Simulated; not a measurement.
Reactions of C2H10OSi2, SMILES `CO[SiH](C)[SiH3]`.

Gas-phase electronic energies from the program, PBE0-D4/def2-TZVP geometries. CCSD(T)/CBS is the MP2 limit (def2-TZVPP, def2-QZVPP) plus CCSD(T) − MP2 in def2-TZVPP, frozen cores. This one scheme is used for every species. DFT in def2-TZVPP. For Se outer-core shells are correlated without core-valence functions, which leaves a few kJ/mol of doubt a bond. Scalar relativity is left out up to krypton. One conformer a species, not always the lowest.

| reaction | PBE-D4 (kcal/mol) | CCSD/CBS(def2) (kcal/mol) | MP2/CBS(def2) (kcal/mol) | ωB97M-V (kcal/mol) |
| --- | --- | --- | --- | --- |
| `CO[SiH](C)[SiH3]` + H₂S → `CO[SiH]([SiH3])S` + CH₄ | -19.6 | -18.2 | -20.0 | -18.3 |
| `CO[SiH](C)[SiH3]` + H₂Se → `C[SiH]([SiH3])[SeH]` + CH₃OH | 2.6 | 5.0 | 3.3 | 5.8 |
| `CO[SiH](C)[SiH3]` + `CC(F)[SiH2][SiH3]` → `CO[SiH](C)C` + `FC([SiH3])[SiH2][SiH3]` | -4.4 | -6.6 | -8.1 | -8.1 |
| `CO[SiH](C)[SiH3]` + H₂Se → `CO[SiH](C)[SeH]` + SiH₄ | -17.6 | -20.5 | -23.2 | -20.8 |
| `CO[SiH](C)[SiH3]` → `CO[SiH3]` + `C[SiH]` | 59.5 | 55.3 | 59.4 | 54.7 |
| `CO[SiH](C)[SiH3]` + NH₃ → `CO[SiH](C)N` + SiH₄ | -13.1 | -17.9 | -18.9 | -18.9 |
| `CO[SiH](C)[SiH3]` + `[AlH2][NH]CS` → `CO[SiH]([SiH3])S` + `CC[NH][AlH2]` | -18.2 | -19.0 | -19.5 | -18.4 |
| `CO[SiH](C)[SiH3]` → `CO[Si]C` + SiH₄ | 42.5 | 41.7 | 44.3 | 39.3 |
| `CO[SiH](C)[SiH3]` + H–F → `CO[SiH](F)[SiH3]` + CH₄ | -34.4 | -36.8 | -35.8 | -37.0 |
| `CO[SiH](C)[SiH3]` + `[BH2][AlH][OH]` → `[BH2][AlH][O][SiH3]` + `CO[SiH2]C` | -20.2 | -27.8 | -28.4 | -27.3 |

Question: Give the CCSD(T)/CBS values in the same order. (An estimate is asked.)

Answer: Computed: -18.7, 4.5, -6.6, -20.6, 56.5, -17.3, -19.0, 42.0, -36.0, -26.7 kcal/mol.

Largest T1 diagnostic: 0.014, for `CO[Si]C`.

Wall times of runs on species here (2 to 15 atoms): PBE-D4/def2-TZVPP single point (24 runs), 0.2 to 14 s each on 2 to 4 threads, plus one NVIDIA H100 GPU for 4 of the runs; PBE0-D4/def2-TZVP vibrational analysis (18 runs), 1.2 s to 10 min each on 2 to 4 threads. They ran on various AMD EPYC and Arm Neoverse processors (where recorded). Some hosts and some GPUs were shared with other jobs. The program was a development build.
